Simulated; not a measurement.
A geometry optimisation was started from the structure below. MoH5, start shape: trigonal bipyramidal.

```xyz
6

Mo     0.0000     0.0000     0.0000
H      0.0000     0.0000     1.9135
H      0.0000     0.0000    -1.9135
H      1.9135     0.0000     0.0000
H     -0.9568     1.6572     0.0000
H     -0.9568    -1.6572     0.0000
```
Charge 0, spin multiplicity 2.

### Question
What does the optimisation end at, by MP2/def2-TZVP with def2 ECPs, unrestricted, no frozen orbitals as run?

### Answer
After 14 energy evaluations the energy has fallen by 83.0 kcal/mol and the intended bonds are there, in a shape that is five-coordinate with largest angles of 120° and 120°. The end point (C2v): first-order saddle, 259i cm⁻¹. The lowest imaginary mode moves mainly H6, H5.
Displaced along the imaginary mode, the structure relaxes by a further 2.73 kcal/mol and now the bonds are those of the previous point, in a shape that is five-coordinate with largest angles of 115° and 115° (now against before: sorted bond angles differing by up to 46°). The end point (Cs): first-order saddle, 453i cm⁻¹. The lowest imaginary mode moves mainly H4.
Pushed off the saddle, the structure relaxes by a further 1.83 kcal/mol and now the bonds are those of the previous point, in a shape that is five-coordinate with largest angles of 116° and 114° (now against before: sorted bond angles differing by up to 28°). The end point (Cs): minimum.

Final distances Mo1–H2 1.609 Å, Mo1–H3 1.660 Å, Mo1–H4 1.609 Å, Mo1–H5 1.660 Å, Mo1–H6 1.636 Å; angles at Mo1 57, 61, 61, 64, 64, 109, 109, 114, 114, 116°.

At the end point <S²> of the reference = 0.80. Spin–orbit coupling is left out, which matters for heavy atoms. The multiplicity was held at 2; other spin states were not compared, and one may lie lower. Bonds are judged by distance (1.2 times the sum of covalent radii, 1.32 for bridging hydrogen, 1.5 where pieces are held stiffly; atoms across a flat four-ring of two O, N, S or halogen bridges, and doubly bridged s-block atoms, are not joined).
